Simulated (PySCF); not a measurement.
Geometry:
| atom | x (Å) | y (Å) | z (Å) |
| --- | --- | --- | --- |
| Ti1 | -0.318 | 0.644 | -0.224 |
| C2 | -0.424 | -0.141 | 1.643 |
| C3 | -1.691 | -0.101 | 2.507 |
| C4 | -1.298 | -0.334 | 3.972 |
| C5 | -2.377 | 1.263 | 2.381 |
| C6 | -2.653 | -1.203 | 2.061 |
| H7 | -0.028 | -1.170 | 1.537 |
| H8 | 0.386 | 0.480 | 2.085 |
| H9 | -0.786 | -1.302 | 4.095 |
| H10 | -2.189 | -0.337 | 4.621 |
| H11 | -0.620 | 0.456 | 4.332 |
| H12 | -1.694 | 2.085 | 2.646 |
| H13 | -2.732 | 1.440 | 1.352 |
| H14 | -3.253 | 1.320 | 3.045 |
| H15 | -2.945 | -1.076 | 1.008 |
| H16 | -2.190 | -2.198 | 2.168 |
| H17 | -3.567 | -1.191 | 2.674 |
| C18 | 1.425 | -0.108 | -0.941 |
| C19 | 1.797 | -0.068 | -2.428 |
| C20 | 3.314 | -0.248 | -2.566 |
| C21 | 1.087 | -1.204 | -3.167 |
| C22 | 1.392 | 1.277 | -3.039 |
| H23 | 2.099 | 0.541 | -0.339 |
| H24 | 1.493 | -1.130 | -0.523 |
| H25 | 3.858 | 0.568 | -2.065 |
| H26 | 3.613 | -0.251 | -3.627 |
| H27 | 3.643 | -1.200 | -2.119 |
| H28 | 1.384 | -2.185 | -2.762 |
| H29 | -0.006 | -1.117 | -3.078 |
| H30 | 1.345 | -1.192 | -4.237 |
| H31 | 0.298 | 1.413 | -3.022 |
| H32 | 1.845 | 2.120 | -2.494 |
| H33 | 1.714 | 1.340 | -4.091 |
| Cl34 | -0.045 | 2.818 | 0.004 |
| Cl35 | -2.024 | -0.008 | -1.459 |

Geometry: PBE0-D3(BJ)/def2-SVP; GIAO absolute shieldings from PySCF 2.14, gas phase, non-relativistic, averaged over equivalent atoms.

At B3LYP/pcSseg-1 (pcSseg-2 on Ti) (401 basis functions):
| atoms | σ (ppm) |
| --- | --- |
| Ti1 | -1946.2 |
| C2/C18 | 45.5 |
| C3/C19 | 137.8 |
| C4/C5/C6/C20/C21/C22 | 145.2 |
| H7/H8/H23/H24 | 28.10 |
| H9/H10/H11/H12/H13/H14/H15/H16/H17/H25/H26/H27/H28/H29/H30/H31/H32/H33 | 30.37 |
| Cl34/Cl35 | 234.3 |

Q: Estimate the result of repeating the calculation with PBE0/pcSseg-1 (pcSseg-2 on Ti).

A: 
| atoms | σ at PBE0/pcSseg-1 (pcSseg-2 on Ti) | change |
| --- | --- | --- |
| Ti1 | -1892.4 | +53.8 |
| C2/C18 | 52.0 | +6.5 |
| C3/C19 | 144.8 | +7.0 |
| C4/C5/C6/C20/C21/C22 | 150.9 | +5.7 |
| H7/H8/H23/H24 | 27.98 | -0.12 |
| H9/H10/H11/H12/H13/H14/H15/H16/H17/H25/H26/H27/H28/H29/H30/H31/H32/H33 | 30.27 | -0.10 |
| Cl34/Cl35 | 273.5 | +39.2 |

The largest change is at Ti1 (Ti bonded to 2 C, 2 Cl). Cost: 401 basis functions. The order of the carbon signals is the same at both levels.

The averaged H atoms aren't alike in the static structure (σ from 29 to 31 ppm); the average presumes fast exchange among these sites.

Wall time of the runs with 35 atoms in the input: B3LYP/pcSseg-1 Ti:pcSseg-2 NMR shielding, 2.6 min; PBE0/pcSseg-1 Ti:pcSseg-2 NMR shielding, 3.2 min. They ran on 2 threads of Intel Xeon Platinum 8375C. This isn't a like-for-like benchmark. The hosts were shared with other jobs, which can slow a run.
